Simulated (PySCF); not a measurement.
Changes within a family of molecules, several properties at once.

PySCF, B3LYP/def2-SVPD, density fitting, gas phase; each molecule at its own PBE0-D3(BJ)/def2-SVP geometry, one conformer. Singlet excitations by full TDDFT with frozen cores and triplets by Tamm–Dancoff TDDFT. 

Reference: `[H]B(C)C`, with HOMO energy -8.46 eV, LUMO energy -0.85 eV, lowest singlet excitation 6.09 eV, lowest triplet excitation 5.53 eV, mean polarisability 42.4 au and dipole moment 0.42 D.

Changes against it:

```tsv
molecule	Δ HOMO energy (eV)	Δ LUMO energy (eV)	Δ lowest singlet excitation (eV)	Δ lowest triplet excitation (eV)	Δ mean polarisability (au)	Δ dipole moment (D)
CB(C)F	-0.08	+0.61	+0.64	+0.71	-1.7	+0.98
CB(C)N	+0.57	+0.89	+0.82	+1.04	+8.1	+0.84
CCOB(C)C	+0.65	+1.00	+0.67	+0.81	+27.4	+1.00
CB(C)C(F)(F)F	-0.63	-0.90	-0.13	-0.13	+12.0	+2.32
CB(C)[SiH3]	+1.02	-0.72	-1.49	-1.68	+29.7	+0.95
CB(C)C[SiH3]	+0.24	+0.14	+0.18	+0.23	+38.7	+0.27
```

Rows whose labels were lost:

| row | Δ HOMO energy (eV) | Δ LUMO energy (eV) | Δ lowest singlet excitation (eV) | Δ lowest triplet excitation (eV) | Δ mean polarisability (au) | Δ dipole moment (D) |
| --- | --- | --- | --- | --- | --- | --- |
| P | +0.21 | +0.69 | +1.01 | +1.10 | +2.9 | +1.00 |
| Q | +1.49 | -0.51 | -1.60 | -1.17 | +34.4 | +1.46 |
| R | +0.83 | -0.37 | -0.94 | -0.60 | +20.3 | +1.38 |

Problem. Which row belongs to which of `CB(C)O`, `CB(C)Br` and `CB(C)I`?

Solution. P = `CB(C)O`, Q = `CB(C)I` and R = `CB(C)Br`. P and Q are told apart most clearly by the mean polarisability (+2.9 against +34.4 au); P and R are told apart most clearly by the lowest singlet excitation (+1.01 against -0.94 eV); Q and R are told apart most clearly by the mean polarisability (+34.4 against +20.3 au); P comes close to the labelled row of `CB(C)F` in every column.

Problem. Which row has the smallest HOMO–LUMO gap and which the largest, and does the HOMO or the LUMO shift more there?

Solution. Smallest, counted from the reference: Q, -2.00 eV (HOMO +1.49, LUMO -0.51), the larger shift being that of the HOMO. Largest: `CB(C)F`, +0.69 eV (HOMO -0.08, LUMO +0.61), the larger shift being that of the LUMO.

Problem. Fit a straight line for the change of the lowest singlet excitation against that of the lowest triplet excitation over the labelled rows, and test it on P, Q and R.

Solution. Over the 6 labelled rows the slope is 0.864 eV/eV, the intercept -0.03 eV, r = 1.00 and the standard error 0.038 eV. P: predicted +0.92, computed +1.01 eV; Q: predicted -1.04, computed -1.60 eV; R: predicted -0.54, computed -0.94 eV. The mean miss is 0.35 eV, against 1.2 eV for guessing the labelled rows' mean: the line carries over to these rows.

Cost: 10 timed runs behind this (TDDFT B3LYP/def2-SVPD; inputs of 10 to 17 atoms) took 5.5 to 58 s of wall time each (median 26 s), on one thread of various Arm Neoverse and Intel Xeon processors (where recorded). Some hosts were shared with other jobs.
